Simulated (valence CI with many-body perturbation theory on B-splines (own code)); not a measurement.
## Db¹⁰⁰⁺: electric-dipole lines

Method: relativistic CI+MBPT: three valence electrons over a frozen Dirac-Fock core [He], a basis of 11 s, 11 p, 10 d, 8 f, 5 g, 2 h functions for each j, with the one-electron correlation potential Σ1, the two-electron term Σ2, the three-electron term Σ3, Breit, model QED; selected CI, second order for the rest, scaled by the run's own slope (own B-spline code, finite nucleus).

The last digits are not significant, and no measured levels were compared; by estimate large intervals hold to a few tenths of a per cent, small ones and those within an open d or f shell to about a per cent.

Lines 201 to 250 of 586 in falling wavelength, among levels below 40116 eV, chosen from the strongest by gf and those to the six lowest levels. Wavelengths and rates use the calculated energies. Electric multipoles are in the length gauge with retardation, E1 and E2 with the static RPA response of the core. Weak lines are less certain than strong ones. Lines between different terms over intervals too small for the method are left out, as are lines whose strength nearly cancels. The highest levels of a list are the least certain.

Levels are named by their leading jj configuration (3d3/2^4 stands for four electrons in 3d with j = 3/2), which in mixed levels can hold well under half, so a name can repeat and another be missing. Letters in brackets count levels of one name in rising energy.

```csv
λ vac (Å),Upper,Lower,A (s⁻¹),S (a.u.)
3.824,(2s 2p1/2 5g7/2) J=9/2,(2s 2p1/2 4f5/2) J=7/2,4.39e+14,1.21e-01
3.824,(2s 2p1/2 5g7/2) J=7/2 [b],(2s 2p1/2 4f5/2) J=7/2,3.61e+13,7.98e-03
3.819,(2s 2p1/2 5f7/2) J=5/2,(2s 2p1/2 4d5/2) J=3/2,2.38e+14,3.93e-02
3.818,(2p1/2^2 5f7/2) J=7/2,(2p1/2^2 4d5/2) J=5/2,2.68e+14,5.90e-02
3.816,(2s 2p1/2 5f7/2) J=7/2 [b],(2s 2p1/2 4d5/2) J=5/2 [b],2.45e+14,5.37e-02
3.815,(2s 2p1/2 5f7/2) J=5/2,(2s 2p1/2 4d5/2) J=5/2 [b],2.88e+13,4.74e-03
3.814,(2s 2p1/2 5f7/2) J=7/2 [a],(2s 2p1/2 4d5/2) J=5/2 [a],2.66e+14,5.83e-02
3.811,(2s 2p1/2 5f7/2) J=9/2,(2s 2p1/2 4d5/2) J=7/2,2.68e+14,7.33e-02
3.810,(2s 2p1/2 5f7/2) J=7/2 [b],(2s 2p1/2 4d5/2) J=7/2,2.18e+13,4.76e-03
3.809,(2s^2 5f7/2) J=7/2,(2s^2 4d5/2) J=5/2,2.67e+14,5.84e-02
3.731,(2p1/2^2 5d3/2) J=3/2,(2p1/2^2 4p3/2) J=3/2,2.83e+13,2.91e-03
3.725,(2s 2p1/2 5d3/2) J=5/2,(2s 2p1/2 4p3/2) J=5/2,2.46e+13,3.76e-03
3.724,(2s 2p1/2 5d3/2) J=3/2 [a],(2s 2p1/2 4p3/2) J=3/2 [a],2.77e+13,2.83e-03
3.718,(2s^2 5d3/2) J=3/2,(2s^2 4p3/2) J=3/2,2.83e+13,2.87e-03
3.628,(2s 2p1/2 5f5/2) J=3/2,(2s 2p1/2 4d3/2) J=1/2,1.91e+14,1.80e-02
3.625,(2s 2p1/2 5f5/2) J=5/2 [b],(2s 2p1/2 4d3/2) J=3/2 [b],2.09e+14,2.95e-02
3.624,(2s 2p1/2 5f5/2) J=3/2,(2s 2p1/2 4d3/2) J=3/2 [b],6.11e+13,5.74e-03
3.624,(2p1/2^2 5f5/2) J=5/2,(2p1/2^2 4d3/2) J=3/2,2.54e+14,3.59e-02
3.621,(2s 2p1/2 5f5/2) J=5/2 [a],(2s 2p1/2 4d3/2) J=3/2 [a],2.50e+14,3.51e-02
3.619,(2s^2 5f5/2) J=5/2,(2s^2 4d3/2) J=3/2,2.54e+14,3.57e-02
3.618,(2s 2p1/2 5f5/2) J=7/2,(2s 2p1/2 4d3/2) J=5/2,2.53e+14,4.74e-02
3.617,(2s 2p1/2 5f5/2) J=5/2 [b],(2s 2p1/2 4d3/2) J=5/2,4.16e+13,5.83e-03
3.603,(2p1/2^2 5d5/2) J=5/2,(2p1/2^2 4p3/2) J=3/2,1.43e+14,1.99e-02
3.599,(2s 2p1/2 5d5/2) J=3/2,(2s 2p1/2 4p3/2) J=1/2,1.08e+14,9.92e-03
3.598,(2s 2p1/2 5d5/2) J=7/2,(2s 2p1/2 4p3/2) J=5/2,1.43e+14,2.64e-02
3.598,(2s 2p1/2 5d5/2) J=5/2 [b],(2s 2p1/2 4p3/2) J=3/2 [b],1.21e+14,1.67e-02
3.598,(2s 2p1/2 5d5/2) J=5/2 [a],(2s 2p1/2 4p3/2) J=3/2 [a],1.43e+14,1.98e-02
3.597,(2s 2p1/2 5d5/2) J=3/2,(2s 2p1/2 4p3/2) J=3/2 [b],3.37e+13,3.09e-03
3.597,(2s 2p1/2 5d5/2) J=5/2 [b],(2s 2p1/2 4p3/2) J=5/2,2.21e+13,3.04e-03
3.594,(2s^2 5d5/2) J=5/2,(2s^2 4p3/2) J=3/2,1.44e+14,1.97e-02
3.226,(2s 2p1/2 5p1/2) J=3/2,(2s 2p1/2 4s) J=1/2 [b],4.65e+13,3.08e-03
3.224,(2p1/2^2 5p1/2) J=1/2,(2p1/2^2 4s) J=1/2,6.66e+13,2.20e-03
3.213,(2s 2p1/2 5p1/2) J=3/2,(2s 2p1/2 4s) J=3/2,5.56e+13,3.64e-03
3.206,(2s 2p1/2 5p1/2) J=1/2 [a],(2s 2p1/2 4s) J=1/2 [a],6.41e+13,2.08e-03
3.205,(2s 2p1/2 5p1/2) J=1/2 [b],(2s 2p1/2 4s) J=3/2,8.61e+13,2.80e-03
3.203,(2s^2 5p1/2) J=1/2,(2s^2 4s) J=1/2,9.51e+13,3.08e-03
2.884,(2s 2p1/2 5d3/2) J=3/2 [b],(2s 2p1/2 4p1/2) J=1/2 [b],3.79e+13,1.80e-03
2.874,(2p1/2^2 5d3/2) J=3/2,(2p1/2^2 4p1/2) J=1/2,6.78e+13,3.17e-03
2.873,(2s^2 5d3/2) J=3/2,(2s^2 4p1/2) J=1/2,6.78e+13,3.17e-03
2.871,(2s 2p1/2 5d3/2) J=3/2 [a],(2s 2p1/2 4p1/2) J=1/2 [a],6.55e+13,3.06e-03
2.870,(2s 2p1/2 5d3/2) J=5/2,(2s 2p1/2 4p1/2) J=3/2,6.77e+13,4.74e-03
2.030,(2p1/2^2 4p1/2) J=1/2,(2p1/2^2 3d3/2) J=3/2,1.54e+14,1.27e-03
2.028,(2s 2p1/2 4p1/2) J=1/2 [a],(2s 2p1/2 3d3/2) J=3/2 [a],1.49e+14,1.23e-03
2.028,(2s 2p1/2 4p1/2) J=3/2,(2s 2p1/2 3d3/2) J=5/2,1.15e+14,1.89e-03
2.027,(2s^2 4p1/2) J=1/2,(2s^2 3d3/2) J=3/2,1.54e+14,1.26e-03
2.024,(2s 2p1/2 4s) J=1/2 [a],(2s 2p1/2 3p3/2) J=3/2 [a],2.51e+14,2.05e-03
2.024,(2s 2p1/2 4s) J=3/2,(2s 2p1/2 3p3/2) J=3/2 [b],8.46e+13,1.38e-03
2.022,(2p1/2^2 4s) J=1/2,(2p1/2^2 3p3/2) J=3/2,3.99e+14,3.26e-03
2.021,(2s^2 4s) J=1/2,(2s^2 3p3/2) J=3/2,3.68e+14,3.00e-03
2.021,(2s 2p1/2 4s) J=1/2 [b],(2s 2p1/2 3p3/2) J=1/2,1.78e+14,1.45e-03
```

The calculation behind this took 70 s on one thread of AMD EPYC 7R43 (Zen 3). The host was shared with other jobs, which can slow a run.
